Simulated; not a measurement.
Reactions of CH6O2Si2, SMILES `[SiH3]C1O[SiH2]O1`.

Isolated molecules relaxed with PBE0-D4/def2-TZVP; ΔE leaves out vibrations. CCSD(T)/CBS is the MP2 limit (def2-TZVPP, def2-QZVPP) plus CCSD(T) − MP2 in def2-TZVPP, frozen cores. This one scheme is used for every species. def2 core potentials past Kr. For In, Sn outer-core shells are correlated without core-valence functions, which leaves a few kJ/mol of doubt a bond. One conformer a species, not always the lowest.

```
                                                                       reaction  MP2/CBS(def2) (kJ/mol)  CCSD(T)/CBS(def2) (kJ/mol)
      `[SiH3]C1O[SiH2]O1` + `N[SiH](O)Cl` → `N[SiH](Cl)O[SiH3]` + `C1O[SiH2]O1`                    -129                        -126
              `[SiH3]C1O[SiH2]O1` + `OB(S)Cl` → `[SiH3]OB(S)Cl` + `C1O[SiH2]O1`                    -111                        -108
                             `[SiH3]C1O[SiH2]O1` + HCl → `ClC1O[SiH2]O1` + SiH₄                      15                          16
       `[SiH3]C1O[SiH2]O1` + `F[SiH](F)F` → `F[Si](F)(F)[SiH3]` + `C1O[SiH2]O1`                      -7                         -13
`[SiH3]C1O[SiH2]O1` + `CB[SiH2][AlH2]` → `[AlH2][SiH2]BC[SiH3]` + `C1O[SiH2]O1`                     -43                         -40
 `[SiH3]C1O[SiH2]O1` + `[Cl][InH][Cl]` → `[SiH3][In]([Cl])[Cl]` + `C1O[SiH2]O1`                     -73                         -69
 `[SiH3]C1O[SiH2]O1` + `[OH][SnH2][OH]` → `[OH][SnH2][O][SiH3]` + `C1O[SiH2]O1`                    -131                        -128
```

Largest T1 diagnostic: 0.014, for `[AlH2][SiH2]BC[SiH3]`.

Wall times of runs on species here (2 to 15 atoms): PBE0-D4/def2-TZVPP single point (17 runs), 0.2 to 5.5 s each on 2 to 4 threads, plus one NVIDIA H100 GPU for one of the runs; PBE0-D4/def2-TZVP vibrational analysis (15 runs), 1.5 s to 4.4 min each on 2 to 4 threads, plus one NVIDIA H100 GPU for one of the runs. They ran on various AMD EPYC and Arm Neoverse processors (where recorded). Some hosts and some GPUs were shared, and the program was a development build.
